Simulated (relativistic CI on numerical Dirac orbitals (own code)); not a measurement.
**Radial parameters of Sg³⁷⁺**

Computed by Dirac-Coulomb-Breit CI, orbitals from a KLI potential per configuration, a model potential for QED, unscaled Slater integrals (own radial code, finite nucleus).

Slater integrals F^k, G^k are unscaled and averaged over j, outside the closed core [Kr] 4d10 4f14; ζ comes from projecting the Hamiltonian with its Breit term on Σ l·s of the shell.

- 5s²5p⁶5d: ζ(5d) = 95308 cm⁻¹; <r>(5d) = 0.5671, <r^2>(5d) = 0.3619 (bohr units).
- 5s²5p⁶5f: ζ(5f) = 17364 cm⁻¹; <r>(5f) = 0.5947, <r^2>(5f) = 0.4011 (bohr units).
- 5s²5p⁵5d²: ζ(5p) = 941000, F^2(5d,5d) = 182370, F^4(5d,5d) = 126560, F^2(5p,5d) = 187570, G^1(5p,5d) = 231010, G^3(5p,5d) = 148040, ζ(5d) = 95607 cm⁻¹; <r>(5p) = 0.5243, <r^2>(5p) = 0.3085, <r>(5d) = 0.5668, <r^2>(5d) = 0.3615 (bohr units).

Q: Give the Racah parameters of the d shell in 5s²5p⁵5d².

A: B = F²/49 − 5F⁴/441 = 2287 cm⁻¹ and C = 35F⁴/441 = 10044 cm⁻¹.

Averages of the first 10 configurations, taken without configuration mixing, which lowers the lowest level and can move excited configurations by several eV; other configurations of the list can lie among them:

```json
{"Configuration": "5s²5p⁶5d", "Parity": "even", "States": "10", "Average energy above the lowest level (eV)": "19.2"}
{"Configuration": "5s²5p⁶5f", "Parity": "odd", "States": "14", "Average energy above the lowest level (eV)": "225.2"}
{"Configuration": "5s²5p⁵5d²", "Parity": "odd", "States": "270", "Average energy above the lowest level (eV)": "245.0"}
{"Configuration": "5s²5p⁶5g", "Parity": "even", "States": "18", "Average energy above the lowest level (eV)": "408.5"}
{"Configuration": "5s²5p⁵5d5f", "Parity": "even", "States": "840", "Average energy above the lowest level (eV)": "449.2"}
{"Configuration": "5s²5p⁶6s", "Parity": "even", "States": "2", "Average energy above the lowest level (eV)": "280.3"}
{"Configuration": "5s5p⁶5d²", "Parity": "even", "States": "90", "Average energy above the lowest level (eV)": "469.1"}
{"Configuration": "5s²5p⁶6p", "Parity": "odd", "States": "6", "Average energy above the lowest level (eV)": "380.3"}
{"Configuration": "5s²5p⁵5d5g", "Parity": "odd", "States": "1080", "Average energy above the lowest level (eV)": "632.8"}
{"Configuration": "5s5p⁶5d5f", "Parity": "odd", "States": "280", "Average energy above the lowest level (eV)": "673.8"}
```

Run time: the run behind this took 1.8 s (wall time) on one thread of Intel Xeon Platinum 8488C (Sapphire Rapids). The host was shared, so the time is rough.
